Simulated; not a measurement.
One change: `C=C[SiH](O)I` becomes `O[SiH2]I`.

PBE0-D4/def2-TZVP geometries, multiplicity 1. Each molecule was computed in one conformer, which needn't be the lowest.

Elements past krypton have def2 core potentials.

```
                                          property  `C=C[SiH](O)I`
  size of the dipole moment (B3LYP/def2-TZVPP) / D            1.88
              HOMO–LUMO gap (PBE0/def2-TZVPP) / eV            6.55
               LUMO energy (B3LYP/def2-TZVPP) / eV           -1.19
               HOMO energy (B3LYP/def2-TZVPP) / eV           -7.29
size of the dipole moment (ωB97M-V/def2-TZVPP) / D            1.97
                LUMO energy (PBE0/def2-TZVPP) / eV           -0.99
```

(1) Give the same properties after the change, and the shifts. (Best estimate.)

Results:

(1) Computed: 
```
                                          property  `O[SiH2]I`  shift
  size of the dipole moment (B3LYP/def2-TZVPP) / D        1.30  -0.58
              HOMO–LUMO gap (PBE0/def2-TZVPP) / eV        7.40   0.85
               LUMO energy (B3LYP/def2-TZVPP) / eV       -0.53   0.66
               HOMO energy (B3LYP/def2-TZVPP) / eV       -7.44  -0.15
size of the dipole moment (ωB97M-V/def2-TZVPP) / D        1.35  -0.62
                LUMO energy (PBE0/def2-TZVPP) / eV       -0.29   0.70
```

With PBE0 the HOMO falls by 0.15 eV and the LUMO rises by 0.70 eV, so the gap widens by about 0.85 eV. PBE moves the HOMO by -0.13 eV and ωB97M-V by -0.15 eV. The zero-point energy changes by -90.7 kJ/mol with -12 modes. Dipoles are sizes alone; their direction can turn.

B3LYP here is the variant with VWN-RPA as its local correlation; programs differ in this.

Spin–orbit coupling is left out; it splits and shifts lone-pair levels of the heavy atoms by tenths of an eV.

Positive LUMOs are unbound, so they and the gaps depend on the basis.

Wall times of runs on species here (6 to 10 atoms): PBE0-D4/def2-TZVPP single point (2 runs), 3 to 14 s each; wB97M-V/def2-TZVPP single point (2 runs), 11 to 20 s each; B97M-V/def2-TZVPP single point (2 runs), 8.5 to 24 s each; PBE0-D4/def2-TZVP relaxation (2 runs), 45 s to 1.9 min each; PBE0-D4/def2-TZVP vibrational analysis (2 runs), 1.7 to 2.5 min each. They ran on 2 to 4 threads of AMD EPYC or Arm Neoverse V2. The hosts were shared, and the program was a development build.
